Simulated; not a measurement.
An input meant for the cluster Ge₂Te₃ (charge 0, singlet).

```yaml
crystal:
  periodic: [false, false, false]
  atoms:
    - {symbol: Ge, position_ang: [0.753626, -2.162240, 0.150159]}
    - {symbol: Ge, position_ang: [-1.859779, 1.332895, -0.174401]}
    - {symbol: Te, position_ang: [2.221012, -0.063749, 0.134015]}
    - {symbol: Te, position_ang: [0.564223, 2.152062, -0.072307]}
    - {symbol: Te, position_ang: [-1.679082, -1.258978, -0.037476]}
basis:
  gaussian: {orbitals: def2-TZVPP}
total_charge: 1
magnetization: {spin_polarized: true, initial_magnetization: 2}
hamiltonian: {xc: {name: HF}}
scf: {omitted_lower_state_checks: [starts]}
```

```sh
$ dft run in.yaml --threads 4 --pin off --events-out ev --progress --plain --max-ram 4787MiB
```

Output, abridged:

```
Error: a molecule whose nuclei and cores have a total charge of 136 cannot have a net charge of 1 together with 2 unpaired electrons
```

**Question.** What is wrong with this run?

**Answer.** The number of unpaired electrons doesn't fit the electron count. The program refused the input.

Run time: the calculation behind this (5 atoms in its input) lasted 0.05 s of wall time on 4 threads of Arm Neoverse V1. The host was shared, and the program was a development build.
